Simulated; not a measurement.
Program: an electronic-structure code.

Input:

```yaml
crystal:
  periodic: [false, false, false]
  atoms:
    - { symbol: Al, position_ang: [-0.6752, 0.5337, 0.2898] }
    - { symbol: C, position_ang: [1.5373, 0.0522, -0.065] }
    - { symbol: C, position_ang: [0.9336, -0.4866, -1.3547] }
    - { symbol: C, position_ang: [-1.6606, -0.9682, 1.0973] }
    - { symbol: O, position_ang: [-1.1333, 1.8513, -0.5673] }
    - { symbol: H, position_ang: [0.9075, 0.8115, 0.9312] }
    - { symbol: H, position_ang: [0.5193, 1.3181, 1.6902] }
    - { symbol: H, position_ang: [2.3743, 0.7112, -0.2974] }
    - { symbol: H, position_ang: [1.9525, -0.7746, 0.5165] }
    - { symbol: H, position_ang: [-0.2072, -0.4642, -1.3155] }
    - { symbol: H, position_ang: [1.1992, 0.1239, -2.2143] }
    - { symbol: H, position_ang: [1.1945, -1.5224, -1.5574] }
    - { symbol: H, position_ang: [-1.0168, -1.8417, 1.2263] }
    - { symbol: H, position_ang: [-1.9982, -0.6866, 2.097] }
    - { symbol: H, position_ang: [-2.5448, -1.2978, 0.5456] }
    - { symbol: H, position_ang: [-1.3823, 2.6401, -1.0223] }
magnetization:
  spin_polarized: true
basis:
  gaussian: { orbitals: STO-3G }
hamiltonian:
  xc: b3lyp
  dispersion: d4
md:
  timestep: 0.5
  n_steps: 25
  ensemble: nve
  temperature: 600.0
  initial_velocities: maxwell_boltzmann
  seed: 970600
  temperature_schedule: [{ n_steps: 10, end_temperature: 100.0 }]
```

Command:

```bash
$ dft run input.yaml --threads 1 --pin off --max-ram 2048MiB --backend cpu --events-out ev --progress --plain --runs-dir out
```

Task: Does this input run?

Result: The input was rejected before any iteration.

```
Error: invalid value for `md.temperature_schedule`: only applies to ensemble: nvt_langevin, nvt_nose_hoover or npt_langevin, whose set-point it moves — drop it or switch ensemble
```

Time and hardware: the B3LYP-D4/STO-3G dynamics run behind this (16 atoms in its input) lasted 0.02 s of wall time on one thread of Intel Xeon Platinum 8488C (Sapphire Rapids). The host was shared, and the program was a development build.
